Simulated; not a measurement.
Reactions of C₃H₅FSn (`C#C[CH](F)[SnH3]`).

Isolated molecules relaxed with PBE0-D4/def2-TZVP; ΔE leaves out vibrations. CCSD(T)/CBS is the MP2 limit (def2-TZVPP, def2-QZVPP) plus CCSD(T) − MP2 in def2-TZVPP, frozen cores. This one scheme is used for every species, atoms too. Functionals use def2-TZVPP. B3LYP here is the variant with VWN-RPA as its local correlation; programs differ in this. Open shells (•) are unrestricted, without spin–orbit coupling. Spin–orbit coupling would lower the free atoms: a little for C, F; strongly for Sn. def2 core potentials past Kr. Bonds to Sn are less sure, by a few kJ/mol each and by 10 to 20 or more in all where they break to atoms, as the def2 sets lack core-valence functions. One conformer a species, not always the lowest.

```csv
reaction,CCSD(T)/CBS(def2) (kcal/mol)
`C#C[CH](F)[SnH3]` → 3 C• + F• + 5 H• + Sn•,?
`C#C[CH](F)[SnH3]` + NH₃ → `N[CH](F)[SnH3]` + `C#C`,?
`C#C[CH](F)[SnH3]` → `C#[C][SnH]([CH3])[F]`,-54.6
`C#C[CH](F)[SnH3]` + `NCS` → `C#CSCN` + `F[CH2][SnH3]`,-1.7
`C#C[CH](F)[SnH3]` + `CBN` → `N[BH][SnH3]` + `C#CC(C)F`,0.1
`C#C[CH](F)[SnH3]` + `CO[SiH](N)F` → `N[SiH](F)[O][SnH3]` + `C#CC(C)F`,-35.0
`C#C[CH](F)[SnH3]` + `NCN` → `C#CNCN` + `F[CH2][SnH3]`,7.6
`C#C[CH](F)[SnH3]` + `CB(C)C` → `C[B](C)[SnH3]` + `C#CC(C)F`,1.2
`C#C[CH](F)[SnH3]` + `CO[SiH2]N` → `N[SiH2][O][SnH3]` + `C#CC(C)F`,?
`C#C[CH](F)[SnH3]` + CH₄ → `C#CC(C)F` + `[SnH4]`,1.2
```

(1) Fill in the missing values. (Estimate.)

Largest T1 diagnostic: 0.014, for `N[BH][SnH3]`.

Results:

(1) The calculation gave: `C#C[CH](F)[SnH3]` → 3 C• + F• + 5 H• + Sn•: +848.8 kcal/mol; `C#C[CH](F)[SnH3]` + NH₃ → `N[CH](F)[SnH3]` + `C#C`: +4.1 kcal/mol; `C#C[CH](F)[SnH3]` + `CO[SiH2]N` → `N[SiH2][O][SnH3]` + `C#CC(C)F`: -33.8 kcal/mol.

Wall times of runs on species here (4 to 13 atoms): PBE0-D4/def2-TZVPP single point (21 runs), 0.25 to 6 s each; PBE0-D4/def2-TZVP vibrational analysis (14 runs), 1.7 s to 3.2 min each. They ran on 2 to 4 threads of various AMD EPYC, Arm Neoverse and Intel Xeon processors (where recorded). Some hosts were shared with other jobs. The program was a development build.
